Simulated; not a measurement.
Input (PBE/def2-TZVP):

Input:
```yaml
crystal:
  periodic: [false, false, false]
  atoms:
    - {symbol: W, position_ang: [-0.00000000, -0.00000000, -0.02294293]}
    - {symbol: H, position_ang: [0.00000000, 0.00000000, 1.69777656]}
basis:
  gaussian:
    orbitals: def2-TZVP
hamiltonian:
  xc: {name: PBE}
magnetization: {spin_polarized: true, initial_magnetization: 5}
relax: {f_tol: 0.003, max_steps: 100}
```

End of the output:

```
mean field evaluation 32: about -1838.8497 eV, gradient 1.0e-5 eV
mean field -1838.84967797 eV, -67.5764792482 hartree, gradient 1.0e-5 eV, S^2 8.765951; 0 other end points of the search recorded, 0 dependent functions left out
the calculation of the forces begins
reference -1838.84971463 eV, -67.5764805956 hartree; 10, 5 occupied and 36, 41 virtual orbitals, 368 factors
relax step   3: F+E_penalty+E_count = -1838.84967797 eV  Δ(F+E_penalty+E_count) = -4.139e-5 eV  max|allowed force component| = 2.350e-4 eV/Å  Δτ_max = 0.0012 Å  (30 SCF iters, accepted)
integrals: 0.01 GiB planned
368 factors; their error is unknown
mean field: 0.11 GiB planned
mean field -1838.84967797 eV, -67.5764792482 hartree, gradient 1.1e-5 eV, S^2 8.765951; 1 other end points of the search recorded, 0 dependent functions left out
the calculation of the forces begins
reference -1838.84971463 eV, -67.5764805956 hartree; 10, 5 occupied and 36, 41 virtual orbitals, 368 factors
Total energy: -1838.84971463 eV, -67.5764805956 hartree
Atom 0 at    -0.000000     0.000000    -0.020705 Å, force     0.000000     0.000000    -0.000235 eV/Å
Atom 1 at     0.000000    -0.000000     1.695539 Å, force    -0.000000    -0.000000     0.000235 eV/Å
Dipole moment:    -0.000000    -0.000000    -0.381504 e Å
```

The spin state was set by rule; other spins were not relaxed.
